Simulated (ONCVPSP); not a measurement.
# astatine: one change to an ONCV potential, before and after

ONCVPSP 4.0.1 input, shortened (lines: element, Z, core and valence counts, functional; n l f; lmax; l rc ep ncon nbas qcut; lloc lpopt rc5 dvloc0; l nproj debl; icmod fcfact rcfact), PBEsol, scalar-relativistic:

```
  At 85.00   13    2  -116133      upf
    1    0    2.00
    2    0    2.00
    2    1    6.00
    3    0    2.00
    3    1    6.00
    3    2   10.00
    4    0    2.00
    4    1    6.00
    4    2   10.00
    4    3   14.00
    5    0    2.00
    5    1    6.00
    5    2   10.00
    6    0    2.00
    6    1    5.00
    1
    0    1.75    0.00    4    9    3.20
    1    1.80    0.00    4    8    5.40
    4    5    1.65    0.00
    0    1    2.60
    1    2    1.40
    3    3.00    1.40
```

Change: core correction Teter function, fcfact 3, rcfact 1.3.

Cutoffs: the cutoffs (Ha) at which the residual kinetic energy of the hardest occupied pseudo-wave falls to 1 and 0.1 mHa per electron; they do not see the model core or the augmentation charge, which bear on the density cutoff. Errors are all-electron minus pseudo energies relative to the spin-unpolarised reference configuration.

Problem. How do hardness, ghosts and transferability respond?

Solution. The potential gets neither clearly harder nor softer (43 Ha and 75 Ha → 43 Ha and 75 Ha); both files keep a bound ghost (p, s); of the 4 tests that both files solve, the error grows in 0 and shrinks in 3 by more than 15 % and 0.3 meV (median size 39.2 → 29.6 meV). A model core, the more so a compact one, raises the density cutoff, which this test does not measure.

```csv
quantity,base,changed
"cutoff, loose",43 Ha,43 Ha
"cutoff, tight",75 Ha,75 Ha
bound ghosts,"s, p","s, p"
GHOST(+) flags under 300 eV,none,none
"error for 6s2 6p4, meV [ΔE 10.52 eV]",-13,-10
"error for 6s2 6p3, meV [ΔE 29.28 eV]",-66,-49
"error for 6s2 6p2, meV [ΔE 56.97 eV]",-204,-144
"error for 6s2 6p4.5, meV [ΔE 4.28 eV]",-3.4,-3.0
s: phases at 1.77 bohr within 0.05 rad from the reference energy up to (Ha; the scan ends near 5),2.9,2.9
p: phases at 1.83 bohr within 0.05 rad from the reference energy up to (Ha; the scan ends near 5),to the end of the scan,to the end of the scan
"rms error of d²Exc/dni dnj with the model core, mHa",1.51,2.47
```

 A true bound ghost makes a file unfit for plane-wave use even where its test errors are small: the radial tests pick states by their node count and pass the ghost by.

Cost: two timed runs behind this needed 3.1 s of wall time each, on one thread (processor not recorded).
